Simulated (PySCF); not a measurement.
PySCF was given this input:
```python
from pyscf import gto, scf, dft

mol = gto.Mole()
mol.atom = '''
    C     0.626927    1.485740   -0.957642
    Si   -0.006200    0.065773    0.046598
    C    -1.516991   -0.790250   -0.884686
    C     1.342234   -1.238798    0.258389
    O    -0.379507    0.491073    1.596001
    H     0.664164    2.535669   -0.507045
    H     0.871021    1.483566   -2.011773
    H    -2.209313   -0.074530   -1.021488
    H    -1.828739   -1.602100   -0.344682
    H    -1.230445   -1.062903   -1.877466
    H     0.989323   -2.076994    0.810979
    H     2.248460   -0.802167    0.802077
    H     1.830333   -1.593547   -0.670981
    H    -1.094613    1.117276    1.748519
'''
mol.basis = 'sto-3g'
mol.charge = 0
mol.spin = 1
mol.verbose = 3
mol.build()

mf = dft.UKS(mol)
mf.xc = 'b3lyp'
mf.kernel()
g = mf.nuc_grad_method()
grad = g.kernel()
```

Problem. Estimate the number of basis functions that B3LYP/STO-3G, gradient in PySCF returns for this input.

Solution. 38

Problem. Estimate the <S^2> that B3LYP/STO-3G, gradient returns for this input.

Solution. 0.755

Problem. What is the computed nuclear repulsion energy (B3LYP/STO-3G, gradient)?

Solution. 238.3892 Eh

Problem. Give the Mulliken (on the basis functions themselves) charges in atom order at the level B3LYP/STO-3G, gradient.

Solution. C1 -0.32, Si2 0.89, C3 -0.44, C4 -0.40, O5 -0.44, H6 0.04, H7 0.06, H8 0.08, H9 0.08, H10 0.07, H11 0.07, H12 0.06, H13 0.06, H14 0.19

These values belong to the state on which the SCF converged, which isn't shown to be the lowest.
